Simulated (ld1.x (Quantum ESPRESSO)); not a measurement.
## ytterbium RRKJ: all-electron and pseudo phase curves

ld1.x (Quantum ESPRESSO) 7.5 input, shortened:

```
&input
   title='Yb', zed=70., rel=1, dft='BP', iswitch=3,
   config='[Xe] 4f14 5d0 6s2 6p0'
 /
 &inputp
   pseudotype=2, tm=.false., rho0=0.005, lloc=0,
   nlcc=.true., new_core_ps=.true., rcore=0.45
 /
4
5P  2  1   6.00   0.00  1.70  1.70  0.0
5D  3  2   0.00   0.00  2.10  2.10  0.0
4F  4  3  14.00   0.00  0.55  0.55  0.0
5S  1  0   2.00   0.00  1.40  1.40  0.0
 &test
   configts(1)='4f14 5s2 5p6 5d0 6s2 6p0'
 /
```

Occupied shells without a wave of their own: 6s. They enter only through the test configuration that unscreens the potential, and ld1.x also counts them in the model core charge.

The phase is arctan(r·u′/u) with u = r·R(r), unwrapped; energies in Ry, scanned from -6 to 5 Ry. A pole is an energy at which the radial function vanishes at the test radius. The pseudo phase is shifted by a multiple of π to meet the all-electron one at the reference energy, and phase errors are pseudo minus all-electron; the curves can meet again beyond the range given. Levels narrower than the energy grid can be missing from the lists of poles.

```tsv
channel	radius (bohr)	reference energy (Ry)	poles, all-electron	poles, pseudo	unbroken range about the reference energy with phases within 0.05 rad	phase error 1 Ry above the reference energy (rad)
s	2.30	-4.05	-3.84	-3.84	below 0.2	-0.001
p	2.30	-2.02	-1.49	-1.49	below 2.2	-0.001
d	2.30	-0.06	1.80	1.80	the whole range	+0.000
f	2.30	-0.23	-0.16	-0.16	below 2.3	+0.003
```

A Bessel basis up to 400 Ry misses an occupied level by 0.32 Ry, so cutoffs and ghosts were not judged. ld1.x takes every shell without a wave as core, so the model core holds the 6s electrons as well and exchange and correlation see them twice. This cancels in the reference configuration, but the file is broken for other ones, and its errors say nothing about a proper core correction.

Phases in the s channel:

```
E (Ry)  all-electron  pseudo
 -6.00         1.345   1.345
 -5.74         1.333   1.333
 -5.48         1.317   1.317
 -5.22         1.295   1.295
 -4.96         1.261   1.260
 -4.70         1.194   1.194
 -4.44         0.998   0.997
 -4.18        -0.611  -0.613
 -3.92        -1.510  -1.510
 -3.66        -1.646  -1.647
 -3.40        -1.703  -1.704
 -3.14        -1.738  -1.738
 -2.88        -1.764  -1.765
 -2.62        -1.787  -1.788
 -2.36        -1.808  -1.809
 -2.10        -1.829  -1.831
 -1.84        -1.852  -1.855
 -1.58        -1.877  -1.881
 -1.32        -1.906  -1.911
 -1.06        -1.940  -1.946
 -0.80        -1.982  -1.990
 -0.54        -2.034  -2.046
 -0.28        -2.101  -2.120
 -0.02        -2.192  -2.221
  0.24        -2.320  -2.368
  0.50        -2.506  -2.587
  0.76        -2.780  -2.908
  1.02        -3.146  -3.314
  1.28        -3.537  -3.699
  1.54        -3.855  -3.983
  1.80        -4.077  -4.173
  2.06        -4.227  -4.301
  2.32        -4.332  -4.391
  2.58        -4.409  -4.458
  2.84        -4.466  -4.509
  3.10        -4.511  -4.549
  3.36        -4.547  -4.582
  3.62        -4.577  -4.609
  3.88        -4.602  -4.633
  4.14        -4.624  -4.654
  4.40        -4.643  -4.672
  4.66        -4.660  -4.689
  4.92        -4.675  -4.705
```

Time and hardware: the run behind this needed 2 s (wall time) on one thread (processor not recorded).
